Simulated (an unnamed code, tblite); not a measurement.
Cost and result up the ladder for AlH2(NCO) (CH2AlNO) (6 atoms). The state is a singlet with charge 0. Geometry: r2SCAN-D4/def2-TZVP.

```xyz
6

Al    1.011    0.382   -0.602
H     0.830    1.519   -1.675
H     2.380   -0.306   -0.240
N    -0.433   -0.163    0.264
C    -1.415   -0.535    0.844
O    -2.373   -0.898    1.410
```

The unnamed code on 2 threads of AMD EPYC 7R13 on a shared host; xTB runs through tblite. Times are rough, summed over both states, and most runs start from the orbitals of an earlier one. PBE0-D4/def2-TZVP serves as the yardstick here, not as an exact answer. The other state is a triplet.

The xTB rows come from tblite.

xTB has no spin-polarisation term.

```csv
level,functions,vertical triplet (eV),difference from PBE0-D4/def2-TZVP (eV)
PBE0-D4/def2-TZVP,142,4.87,0.00
PBE-D4/def2-TZVP,142,4.39,-0.47
GFN1-xTB,25,6.10,1.24
r2SCAN-D4/def2-TZVP (with forces),142,4.57,-0.30
GFN2-xTB,23,5.01,0.15
```

(1) Estimate how long each takes.

Answers

(1) PBE-D4/def2-TZVP 3 s; PBE0-D4/def2-TZVP 4.1 s; r2SCAN-D4/def2-TZVP (with forces) 6.1 s. On shared hardware such times vary by a factor of up to 3.
